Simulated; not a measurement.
Problem. These are the eigenvalues of the occupied orbitals of an atom or ion with whole-number occupations (Ry). All-electron calculation, Dirac Kohn-Sham, PBE, spin-unpolarised, spherical densities, finite nucleus; Fermi nuclear charge, rms radius of each element as measured or else 0.836 A^(1/3) + 0.57 fm. Program: a radial shooting solver on a logarithmic mesh with Libxc functionals.

1s1/2: -10185.83
2s1/2: -1957.285
2p1/2: -1895.048
2p3/2: -1487.199
3s1/2: -505.1835
3p1/2: -476.0902
3p3/2: -380.3233
3d3/2: -334.3666
3d5/2: -315.8203
4s1/2: -133.8148
4p1/2: -120.2692
4p3/2: -94.39427
4d3/2: -72.94254
4d5/2: -68.32220
4f5/2: -40.05491
4f7/2: -38.78011
5s1/2: -30.40615
5p1/2: -24.83856
5p3/2: -18.21267
5d3/2: -10.05492
5d5/2: -9.07545
6s1/2: -4.16917
6p1/2: -2.54087
6p3/2: -1.55419
5f5/2: -0.30338
7s1/2: -0.29874
5f7/2: -0.17800

Which element is it, and in what charge state? The configuration may be excited. Open shells, if any, fill j = l - 1/2 first.

Solution. Z = 99, einsteinium, charge 0: Es in [Hg] 5f12 6p5 7s2. The list shows which subshells hold electrons but not how many an open one holds; the 1s level, -5092.9 hartree, gives Z - s = 100.9 by -(Z - s)^2/2, which with screening and relativity narrows Z to a few neighbours, and the depths of the outer levels then fix element, charge and occupations together.

The run behind this needed 0.33 s of wall time on one thread (processor not recorded).
